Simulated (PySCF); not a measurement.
Species: C₃H₉BO.
Geometry (PBE0-D3(BJ)/def2-SVP, Å), atoms numbered from 1 in this order:
```xyz
14
C3H9BO angstrom
B      2.000   -0.632   -0.484
O      0.747   -0.782   -0.042
C     -0.244    0.237   -0.138
C     -0.688    0.603    1.265
C     -1.377   -0.278   -1.002
H      2.352    0.412   -0.999
H      2.747   -1.573   -0.344
H      0.216    1.119   -0.620
H      0.155    0.995    1.852
H     -1.476    1.370    1.234
H     -1.084   -0.284    1.782
H     -1.808   -1.191   -0.563
H     -1.017   -0.521   -2.013
H     -2.172    0.477   -1.089
```

Computed with core-valence-separated Tamm–Dancoff BHandHLYP/aug-pcX-1 (pcseg-1 on H) in PySCF, non-relativistic, gas phase, PBE0-D3(BJ)/def2-SVP geometry. The energies are unshifted.

The lowest roots of each edge with f over 0.003 (five at most, numbered afresh; weaker and dark ones are left out), with transition dipoles (au) in the frame of the coordinates:

```tsv
root	edge	E (eV)	μx	μy	μz
1	C	285.36	-0.0306	0.0017	-0.0171
2	C	285.36	0.0021	-0.0199	-0.0393
3	C	285.93	-0.0049	0.0194	0.0366
4	C	285.93	0.0577	-0.0157	0.0007
5	C	286.16	-0.0088	-0.0625	0.0310
6	O	531.36	-0.0123	-0.0158	-0.0404
7	O	534.37	0.0067	-0.0204	0.0059
8	O	534.63	-0.0246	0.0347	-0.0060
9	O	535.57	-0.0151	0.0070	0.0019
10	B	187.00	-0.0366	-0.0469	-0.1200
11	B	191.37	0.0419	0.0139	-0.0182
12	B	191.79	0.0144	-0.0582	0.0183
13	B	192.15	0.0114	0.0146	0.0372
14	B	192.52	0.0270	0.0051	-0.0102
```

Task: What are the oscillator strengths?

Result: f = (2/3) ΔE |μ|², with ΔE in hartree (27.2114 eV):

```
root  ΔE (Eh)  |μ|² (au)      f  core hole on
   1  10.4868   0.001232  0.009         C4/C5
   2  10.4868   0.001945  0.014         C4/C5
   3  10.5076   0.001740  0.012         C4/C5
   4  10.5077   0.003576  0.025         C4/C5
   5  10.5163   0.004945  0.035         C4/C5
   6  19.5271   0.002033  0.027            O2
   7  19.6377   0.000496  0.007            O2
   8  19.6474   0.001845  0.024            O2
   9  19.6818   0.000281  0.004            O2
  10   6.8723   0.017939  0.082            B1
  11   7.0328   0.002280  0.011            B1
  12   7.0482   0.003929  0.018            B1
  13   7.0613   0.001727  0.008            B1
  14   7.0750   0.000859  0.004            B1
```

Task: Molecules are fixed in this frame and the field points along z. What effective strengths 3 f cos²θ do the roots have (θ between field and μ)?

Result: root 1 (C4/C5): 0.006, root 2 (C4/C5): 0.032, root 3 (C4/C5): 0.028, root 4 (C4/C5): 0.000, root 5 (C4/C5): 0.020, root 6 (O2): 0.064, root 7 (O2): 0.001, root 8 (O2): 0.001, root 9 (O2): 0.000, root 10 (B1): 0.198, root 11 (B1): 0.005, root 12 (B1): 0.005, root 13 (B1): 0.020, root 14 (B1): 0.001. Root 10 is the strongest. Averaged over all orientations cos²θ is 1/3, which gives f back. For degenerate partners only the sum has meaning, as the program may mix them freely.

One conformer stands for the species.

The PySCF run behind this (14 atoms in its input) took 41 s (wall time) on one thread (processor not recorded).
